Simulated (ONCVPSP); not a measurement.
Building the ONCV potential for Cu (PBE, scalar-relativistic).

Input for ONCVPSP 4.0.1:

```
# ATOM AND REFERENCE CONFIGURATION
# atsym  z   nc   nv     iexc    psfile
  Cu 29.00    3    4        4      upf
#
#   n    l    f
    1    0    2.00
    2    0    2.00
    2    1    6.00
    3    0    2.00
    3    1    6.00
    3    2   10.00
    4    0    1.00
#
# PSEUDOPOTENTIAL AND OPTIMIZATION
# lmax
    3
#
#   l,   rc,      ep,       ncon, nbas, qcut
    0    1.30    0.00    5    8    8.40
    1    1.20    0.00    4    7   10.40
    2    1.05    0.00    5   10   17.50
    3    1.05    0.15    4    8   12.30
#
# LOCAL POTENTIAL
# lloc, lpopt,  rc(5),   dvloc0
    4    4    0.75    3.00
#
# VANDERBILT-KLEINMAN-BYLANDER PROJECTORs
# l, nproj, debl
    0    2    1.60
    1    2    0.80
    2    2    3.60
    3    1    2.80
#
# MODEL CORE CHARGE
# icmod, fcfact, rcfact
    0    0.00    0.00
#
# LOG DERIVATIVE ANALYSIS
# epsh1, epsh2, depsh
   -6.00    5.00    0.04
#
# OUTPUT GRID
# rlmax, drl
    6.00    0.01
#
# TEST CONFIGURATIONS
# ncnf
    4
# nvcnf
#   n    l    f
    4
    3    0    2.00
    3    1    6.00
    3    2   10.00
    4    0    0.00
#
    4
    3    0    2.00
    3    1    6.00
    3    2    9.00
    4    0    0.00
#
    4
    3    0    2.00
    3    1    6.00
    3    2    8.00
    4    0    0.00
#
    5
    3    0    2.00
    3    1    6.00
    3    2    9.00
    4    0    1.00
    4    1    1.00
#
```

Command:

```bash
oncvpsp.x < Cu.dat > Cu.out
```

The program printed (shortened: citation, most of the input echo, consistency checks and plot data are left out):

```
ONCVPSP  (Optimized Norm-Conservinng Vanderbilt PSeudopotential)
scalar-relativistic version 4.0.1

#   n    l    f        energy (Ha)
    1    0    2.00    -3.2527452E+02
    2    0    2.00    -3.9045224E+01
    2    1    6.00    -3.3698282E+01
    3    0    2.00    -4.2152924E+00
    3    1    6.00    -2.6512387E+00
    3    2   10.00    -1.8516466E-01
    4    0    1.00    -1.6941097E-01

Reference configufation results
  iterations    31
  all-electron total energy (Ha)   -1.65484922D+03

Begin loop to  construct optimized pseudo wave functions
and semi-local pseudopoentials for all angular momenta

Calculating optimized projector #   1

 for l=   0

    Fraction of norm inside rc  0.968939
    Optimizing pswf for qcut=   8.41 a_B^-1,  ecut=  35.37 Ha
    Residual kinetic energy error=  2.46D-04 Ha

    Energy error per electron        Cutoff
         Ha          eV             Ha
         0.01000     0.27211       12.49
         0.00100     0.02721       29.33
         0.00010     0.00272       68.99
         0.00001     0.00027      100.36

Calculating optimized projector #   2

 for l=   0

    Fraction of norm inside rc  0.041929
    Optimizing pswf for qcut=   8.41 a_B^-1,  ecut=  35.37 Ha
    Residual kinetic energy error=  8.76D-05 Ha

    Energy error per electron        Cutoff
         Ha          eV             Ha
         0.01000     0.27211        8.65
         0.00100     0.02721       22.85
         0.00010     0.00272       34.84
         0.00001     0.00027       95.77

WARNING wellstate: negative energy specified for n= 4 l=  1
WARNING scattering state with energy  0.25000000
WARNING will be used for the first projector

   Wellstate for l =  1  n =  4
     eigenvalue =   0.2500
     asymptotic potential =   0.7500
     half-point radius =  3.4377

Calculating optimized projector #   1

 for l=   1

    Fraction of norm inside rc  0.914776
    Optimizing pswf for qcut=  10.40 a_B^-1,  ecut=  54.10 Ha
    Residual kinetic energy error=  1.44D-05 Ha

    Energy error per electron        Cutoff
         Ha          eV             Ha
         0.01000     0.27211       34.24
         0.00100     0.02721       42.23
         0.00010     0.00272       48.77
         0.00001     0.00027       59.01

Calculating optimized projector #   2

 for l=   1

    Fraction of norm inside rc  0.039247
    Optimizing pswf for qcut=  10.40 a_B^-1,  ecut=  54.10 Ha
    Residual kinetic energy error=  2.37D-06 Ha

    Energy error per electron        Cutoff
         Ha          eV             Ha
         0.01000     0.27211       25.13
         0.00100     0.02721       35.40
         0.00010     0.00272       43.68
         0.00001     0.00027       50.63

   Wellstate for l =  2  n =  5
     eigenvalue =   3.4148
     asymptotic potential =   3.9148
     half-point radius =  2.6631

Calculating optimized projector #   1

 for l=   2

    Fraction of norm inside rc  0.627290
    Optimizing pswf for qcut=  17.52 a_B^-1,  ecut= 153.44 Ha
    Residual kinetic energy error=  2.27D-05 Ha

    Energy error per electron        Cutoff
         Ha          eV             Ha
         0.01000     0.27211       88.45
         0.00100     0.02721      107.46
         0.00010     0.00272      123.71
         0.00001     0.00027      691.21

Calculating optimized projector #   2

 for l=   2

    Fraction of norm inside rc  0.064129
    Optimizing pswf for qcut=  17.52 a_B^-1,  ecut= 153.44 Ha
    Residual kinetic energy error=  3.55D-07 Ha

    Energy error per electron        Cutoff
         Ha          eV             Ha
         0.01000     0.27211       83.74
         0.00100     0.02721      106.02
         0.00010     0.00272      123.44
         0.00001     0.00027      137.30

   Wellstate for l =  3  n =  4
     eigenvalue =   0.1500
     asymptotic potential =   0.6500
     half-point radius = 19.0473

Calculating optimized projector #   1

 for l=   3

    Fraction of norm inside rc  0.000001
    Optimizing pswf for qcut=  12.30 a_B^-1,  ecut=  75.68 Ha
    Residual kinetic energy error=  5.04D-11 Ha

    Energy error per electron        Cutoff
         Ha          eV             Ha
         0.01000     0.27211        0.25
         0.00100     0.02721        0.45
         0.00010     0.00272        1.01
         0.00001     0.00027        2.68

Construct Vanderbilt / Kleinmman-Bylander projectors

B matrix Hermiticity error, ll=   0
   1   2    4.1710E-04

  Orthonormal projector coefficients  1.0702E+01  2.7656E+00

B matrix Hermiticity error, ll=   1
   1   2    3.2709E-04

  Orthonormal projector coefficients  1.8343E+00 -5.3685E-01

B matrix Hermiticity error, ll=   2
   1   2   -4.2081E-04

  Orthonormal projector coefficients -2.1113E+01 -4.8673E+00

Pseudoatom total energy -196.671014

Diagnostic tests using Vanderbilt-Kleinman-Bylander pseudopotentials
  1 or more projectors used as specified by nproj input data

   l    rcore       rmatch      e in        delta e   norm test  slope test

   0   1.3049077   1.3445275  -4.2152924   0.0000086   1.0002410   1.0002157
   0   1.3049077   1.3445275  -0.1694110   0.0000039   1.0000367   1.0000281

   1   1.2000741   1.2365110  -2.6512387   0.0000150   1.0001958   1.0002080
   1   1.2000741   1.2365110   0.2500000   0.0000418   1.0003634   1.0003634

   2   1.0520890   1.0840327  -0.1851647  -0.0000049   1.0001255   1.0001271
   2   1.0520890   1.0840327   3.4148353   0.0000530   1.0003898   1.0003898

   3   1.0520890   1.0840327   0.1500000   0.0001153   1.0000039   1.0000039

 Testing for bound ghosts
   n   l    E NL Schr. Eq   E Basis Diag.   E Cutoff

   1   0       -4.215284       -4.215280    155.37
   2   0       -0.169407       -0.029229    155.37

   2   1       -2.651224       -2.651197    155.28

   3   2       -0.185170       -0.165524    500.48

 Testing for highly-localized positive-energy ghosts
       l    <radius>/rc     E Basis Diag.   E Cutoff

Test configuration 0

   n   l     f        eae           eps        diff
   1   0  2.0000 -325.27451999
   2   0  2.0000  -39.04522397
   2   1  6.0000  -33.69828223
   3   0  2.0000   -4.21529237   -4.21528373    8.64D-06
   3   1  6.0000   -2.65123870   -2.65122374    1.50D-05
   3   2 10.0000   -0.18516466   -0.18516954   -4.87D-06
   4   0  1.0000   -0.16941097   -0.16940710    3.87D-06

    Total energies and differences
      AE_ref= -1.65484922D+03  AE_tst= -1.65484922D+03  dif=  0.00D+00
      PS_ref= -1.96671014D+02  PS_tst= -1.96671014D+02  dif= -1.65D-12
      PSP excitation error=  1.65D-12

Test configuration 1

   n   l     f        eae           eps        diff
   1   0  2.0000 -325.59186900
   2   0  2.0000  -39.35290449
   2   1  6.0000  -34.00678728
   3   0  2.0000   -4.53200588   -4.53113480    8.71D-04
   3   1  6.0000   -2.96913099   -2.96875626    3.75D-04
   3   2 10.0000   -0.50194273   -0.50195695   -1.42D-05

    Total energies and differences
      AE_ref= -1.65484922D+03  AE_tst= -1.65454971D+03  dif=  3.00D-01
      PS_ref= -1.96671014D+02  PS_tst= -1.96371580D+02  dif=  2.99D-01
      PSP excitation error=  7.99D-05

Test configuration 2

   n   l     f        eae           eps        diff
   1   0  2.0000 -326.21755518
   2   0  2.0000  -39.99094519
   2   1  6.0000  -34.64342349
   3   0  2.0000   -5.15541721   -5.15545875   -4.15D-05
   3   1  6.0000   -3.58743895   -3.58752974   -9.08D-05
   3   2  9.0000   -1.08881248   -1.08887725   -6.48D-05

    Total energies and differences
      AE_ref= -1.65484922D+03  AE_tst= -1.65376575D+03  dif=  1.08D+00
      PS_ref= -1.96671014D+02  PS_tst= -1.95587518D+02  dif=  1.08D+00
      PSP excitation error= -2.67D-05

Test configuration 3

psatom: WARNING lschvkbb convergence error n,l,iter=   3   2   3
ea(ii),et,emin,emax -1.851695E-01 -2.036865E-01 -2.036865E-01 -2.036865E-01
run_config: WARNING for fully non-local PS atom, stg. 1
 WARNING no output for configuration 4

Test configuration 4

   n   l     f        eae           eps        diff
   1   0  2.0000 -325.54362791
   2   0  2.0000  -39.33152064
   2   1  6.0000  -33.98272063
   3   0  2.0000   -4.48747822   -4.48835750   -8.79D-04
   3   1  6.0000   -2.91886881   -2.91926937   -4.01D-04
   3   2  9.0000   -0.42582113   -0.42567964    1.41D-04
   4   0  1.0000   -0.26246924   -0.26251597   -4.67D-05
   4   1  1.0000   -0.07749911   -0.07750086   -1.75D-06

    Total energies and differences
      AE_ref= -1.65484922D+03  AE_tst= -1.65459886D+03  dif=  2.50D-01
      PS_ref= -1.96671014D+02  PS_tst= -1.96420742D+02  dif=  2.50D-01
      PSP excitation error=  9.57D-05
```

The run took about 4.2 s on one core of a shared server CPU.
